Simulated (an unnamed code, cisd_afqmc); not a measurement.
System: Fe, charge 0, quintet.

Total energies in cc-pwCVTZ-DK, 16 correlated electrons, 5 frozen orbitals. Radicals and triplets start from unrestricted determinants; spin-orbit coupling is neglected. The -DK rows use spin-free X2C, correlate 3s3p of the metal (1s2s2p frozen) and give its partners the cc-pVXZ-DK valence sets. The Monte Carlo rows (phaseless AFQMC, CISD trial, step 0.005/hartree) carry one-sigma bars that omit the constraint's bias. Outlying blocks are dropped, and bars are widened where a walk drifts. Over all cases where full CI ran beside it in this data, AFQMC minus full CI had a median of +0.1 mEh and passed +0.4 mEh in a tenth of the cases. The determinant of Fe ([Fe], quintet) is a saddle point of the SCF energy; a lower one exists, but the two HF energies agree to about 0.1 mEh. Open-shell metal atoms are single determinants, not pure terms.

| method | program | energy (Eh) | minus CCSDT(Q) (mEh) |
|---|---|---|---|
| HF | unnamed code | -1271.35226 | 630.22 |
| MP2 | unnamed code | -1271.97586 | 6.62 |
| CCSD | unnamed code | -1271.96462 | 17.86 |
| CCSD(T) | unnamed code | -1271.98212 | 0.36 |
| CCSDT(Q) | unnamed code | -1271.98248 | 0.00 |
| AFQMC/CISD | cisd_afqmc | -1271.9802 ± 0.0003 | 2.3 ± 0.3 |

The unnamed code is a program for electronic structure.
